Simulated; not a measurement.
Cost and result up the ladder for W(NMe)2(OH)2 (C₂H₈N₂O₂W) (15 atoms). Charge 0, multiplicity 1. Geometry: PBE-D4/def2-SVP.

```xyz
15

W     0.609    0.919   -0.178
N     0.466    0.092    1.382
C     0.114   -0.871    2.370
H     1.016   -1.400    2.752
H    -0.374   -0.384    3.244
H    -0.590   -1.643    1.982
N    -0.346    0.088   -1.417
C    -1.240   -0.826   -2.041
H    -2.144   -0.303   -2.427
H    -0.755   -1.325   -2.911
H    -1.584   -1.627   -1.347
O     2.472    0.837   -0.685
H     2.713    0.658   -1.612
O    -0.131    2.695    0.002
H    -0.226    3.091    0.887
```

The program on 4 threads of Arm Neoverse V2 on a shared host. Times are rough, and most runs start from the orbitals of an earlier one. B3LYP-D4/def2-TZVP serves as the yardstick here, not as an exact answer. Differences are given only for rows in sets of like size (and for xTB, whose basis is part of the method), since another set adds its own error. Binding counts from free atoms at the same level (W quintet, N quartet, C triplet, H doublet, O triplet; other spins of the atoms weren't run), without zero-point energy or a counterpoise term.

In the def2 sets W takes a core potential; there is no spin–orbit coupling. B3LYP takes the VWN-RPA correlation. Correlated methods freeze 6 core orbitals; core or outer-core shells of W are correlated, in sets that lack core-valence functions. The rows differ in basis, and correlated rows in double-zeta sets carry the largest basis error.

Correlated methods converge slowly with the basis, most of all in double-zeta sets.

```json
{"level": "HF/def2-TZVP", "functions": "274", "wall time": "2.8 s", "binding energy per atom (eV)": "2.70", "difference from B3LYP-D4/def2-TZVP (eV)": "-1.52", "remarks": "–"}
{"level": "B3LYP-D4/def2-TZVP", "functions": "274", "wall time": "4.4 s", "binding energy per atom (eV)": "4.22", "difference from B3LYP-D4/def2-TZVP (eV)": "0.00", "remarks": "–"}
{"level": "BHLYP-D4/def2-TZVP", "functions": "274", "wall time": "4.8 s", "binding energy per atom (eV)": "3.98", "difference from B3LYP-D4/def2-TZVP (eV)": "-0.24", "remarks": "–"}
{"level": "MP2/def2-TZVP", "functions": "274", "wall time": "4.8 s", "binding energy per atom (eV)": "4.23", "difference from B3LYP-D4/def2-TZVP (eV)": "0.01", "remarks": "test for broken spin undecided"}
{"level": "CCSD(T)/def2-SVP", "functions": "156", "wall time": "65 s", "binding energy per atom (eV)": "3.97", "difference from B3LYP-D4/def2-TZVP (eV)": "–", "remarks": "test for broken spin undecided"}
```
